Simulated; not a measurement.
**Telling isomers of ClFGeH3Si+ apart by their spectra**

These gas-phase data were calculated for one isomer of ClFGeH3Si+ at PBE0-D3(BJ)/pcseg-1 (harmonic, unscaled wavenumbers; equilibrium rotational constants with average atomic masses):

| Property | Result |
| --- | --- |
| rotational constants | 4.592, 1.713, 1.268 GHz |
| all wavenumbers above 1500 cm⁻¹ | 2343, 2331, 2289 |

Candidates:

(1) `[F][Ge+]([SiH3])[Cl]`, a singlet
(2) `F[SiH2][GeH+][Cl]`, a singlet

Question: Assign the data to one candidate and say why.

Answer: Candidate (1). No mode falls between 1900 and 2250 cm⁻¹, where the Ge–H stretch of (2) would stand.

The same quantities for all candidates:

|  | rotational constants (GHz) | wavenumbers above 1500 cm⁻¹ | E above the lowest, PBE0-D3(BJ)/pcseg-1 (kcal/mol) |
| --- | --- | --- | --- |
| (1) | 4.592, 1.713, 1.268 | 2343, 2331, 2289 | 10.6 |
| (2) | 7.913, 1.22, 1.071 | 2350, 2316, 2183 | 0.0 |

Harmonic stretches to hydrogen usually lie a few per cent above observed fundamentals. Each candidate is one conformer. Programs: an electronic-structure code.

Timing: 4 timed runs behind this (inputs of 7 atoms) needed 1.9 to 4.8 min of wall time each, on one thread of AMD EPYC (Zen 3). Launch command: `dft run input.yaml --threads 1 --pin off --max-ram 2610MiB --events-out events.jsonl --progress --plain --runs-dir runs`. The hosts were shared, so the times are rough. The program was a development build.
